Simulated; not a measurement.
Values are calculated unless marked as measured or tabulated.
All-electron atom: F I in [He] 2s2 2p5. Level of theory: scalar-relativistic Kohn-Sham, LDA (Slater exchange, Perdew-Wang correlation), spin-polarised, spherical densities, finite nucleus; open shells are filled with parallel spins first; Fermi nuclear charge, rms radius 2.8976 fm (a radial shooting solver on a logarithmic mesh with Libxc functionals).

Normalised radial functions P(r) = r R(r), r in bohr:

```
   r/bohr * 2s up, o 2p up, + 2p down (the largest magnitude, 1.02, reaches the edge; | marks zero, & curves that meet)
 0.009457                             &  *
  0.01302                             &   *
  0.01794                             &    *
   0.0245                             &     *
  0.03374                             |&      *
  0.04647                             |&        *
  0.06348                             | &        *
  0.08743                             |  &        *
   0.1204                             |    &     *
   0.1658                             |       &
   0.2265                             | *        +o
   0.3119                      *      |               &
   0.4296            *                |                   +o
   0.5869    *                        |                      +o
   0.8082  *                          |                      +o
    1.113      *                      |                    &
    1.533              *              |              o+
    2.094                      *      |         &
    2.884                           * |    &
    3.971                            *| &
```

2s up: eigenvalue -30.389 eV, 1 radial node at r = 0.245 bohr, <r> = 1.00 bohr, 90 % of the charge inside 1.62 bohr. 2p up: eigenvalue -12.016 eV, 0 radial nodes, <r> = 1.09 bohr, 90 % of the charge inside 1.92 bohr. 2p down: eigenvalue -10.436 eV, 0 radial nodes, <r> = 1.13 bohr, 90 % of the charge inside 2.00 bohr.

Time and hardware: the calculation behind this took 0.07 s of wall time on one thread (processor not recorded).
